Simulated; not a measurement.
Results of a calculation; reference values are marked as such.
Species: Nb4+. Configuration: [Kr] 4d1 (the NIST ground configuration).

Code: a radial shooting solver on a logarithmic mesh with Libxc functionals. Model: Dirac Kohn-Sham, exchange-only B88, spin-unpolarised, spherical densities, finite nucleus; open shells are shared between the two j in proportion to 2j + 1; Fermi nuclear charge, rms radius 4.324 fm.

Energy parts (eV):
part                   energy
total             -103830.062
kinetic            107532.428
electron-nucleus  -249116.501
Hartree             40914.458
exchange            -3160.447

Orbitals (lengths in bohr, moments of r in powers of bohr; r(max) is where P^2 peaks):
orbital  occ.  eigenvalue (eV)   r(max)  small-component weight
1s1/2       2        -18848.61  0.02349                2.23e-02
2s1/2       2        -2675.523   0.1333                4.56e-03
2p1/2       2        -2459.460   0.1039                4.56e-03
2p3/2       4        -2363.627   0.1076                4.42e-03
3s1/2       2        -483.9420   0.3956                1.20e-03
3p1/2       2        -402.6153   0.3831                1.15e-03
3p3/2       4        -387.0774   0.3923                1.11e-03
3d3/2       4        -243.4204   0.3326                9.94e-04
3d5/2       6        -240.5249   0.3353                9.83e-04
4s1/2       2        -102.0571    1.024                2.73e-04
4p1/2       2         -78.9676    1.092                2.32e-04
4p3/2       4         -76.6847    1.115                2.24e-04
4d3/2     0.4         -42.3952    1.352                1.40e-04
4d5/2     0.6         -42.1291    1.361                1.39e-04

The highest occupied level is 4d5/2 at -42.129 eV. For comparison, the ionisation energy in NIST's Atomic Spectra Database is 50.573 eV (measured). In exact Kohn-Sham theory the highest level is minus the ionisation energy, but local and semilocal functionals leave it too shallow, through self-interaction and a potential that decays too fast; potentials with the right tail come closer. The electron density at the nucleus is 8.253e+04 e/bohr^3.

Beside tabulated values, note that spin-unpolarised runs miss the spin-polarisation part of the exchange energy of open shells.

Timing: the calculation behind this took 0.15 s of wall time on one thread (processor not recorded).
